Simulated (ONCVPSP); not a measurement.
**Logarithmic derivatives: Cr (Z = 24), ONCV**

* Element: Cr (Z = 24)
* Generator: ONCVPSP 4.0.1
* Type: optimised norm-conserving Vanderbilt (ONCV)
* Functional: PBE
* Relativity: scalar-relativistic
* Frozen core: [Ne]
* Valence charge: 14
* Reference configuration: 3s2 3p6 3d5 4s1
* Partial waves: 3s+4s: rc 1.80 bohr, ncon 5, nbas 9, qcut 5.9 1/bohr, 2 projectors; 3p: rc 0.85 bohr, ncon 3, nbas 7, qcut 7.9 1/bohr, 2 projectors, debl 0.6 Ha; 3d: rc 1.85 bohr, ncon 5, nbas 9, qcut 6.7 1/bohr, 2 projectors, debl 0.6 Ha
* Local potential: polynomial inside 0.55 bohr (lpopt 5, dvloc0 2 Ha)
* Core correction: polynomial model core, fcfact 0.3

In the p channel the program set the typed energies aside and used -1.670, 0.250 Ha.

The phase is arctan(r·R′/R) of the radial function R(r), unwrapped; energies in Ha, scanned from -4 to 5 Ha. A pole is an energy at which the radial function vanishes at the test radius. The pseudo phase is shifted by a multiple of π to meet the all-electron one at the reference energy, and phase errors are pseudo minus all-electron; the curves can meet again beyond the range given. Levels narrower than the energy grid can be missing from the lists of poles.

```
channel  radius (bohr)  reference energy (Ha)  poles, all-electron      poles, pseudo  unbroken range about the reference energy with phases within 0.05 rad  phase error 1 Ha above the reference energy (rad)
      s           1.83                  -0.15          -2.59, 3.97  -2.59, 2.90, 4.41                                                              below 2.8                                             -0.003
      p           0.86                  -1.67                 none               none                                                        the whole range                                             +0.000
      d           1.88                  -0.11           0.29, 4.94         0.29, 3.60                                                              below 1.6                                             -0.001
```

Note: no bound ghost flagged; GHOST(+) flagged for s at 80.9 eV.

Phases in the p channel:

```
E (Ha)  all-electron  pseudo
 -3.98        -0.044  -0.044
 -3.50        -0.258  -0.258
 -3.02        -0.463  -0.463
 -2.54        -0.646  -0.646
 -2.06        -0.800  -0.800
 -1.58        -0.927  -0.926
 -1.10        -1.030  -1.029
 -0.62        -1.113  -1.113
 -0.14        -1.183  -1.183
  0.34        -1.240  -1.240
  0.82        -1.289  -1.289
  1.30        -1.331  -1.331
  1.78        -1.367  -1.367
  2.26        -1.398  -1.398
  2.74        -1.426  -1.427
  3.22        -1.452  -1.452
  3.70        -1.475  -1.475
  4.18        -1.496  -1.496
  4.66        -1.515  -1.516
```

The ONCVPSP run behind this needed 4.7 s of wall time on one thread (processor not recorded).
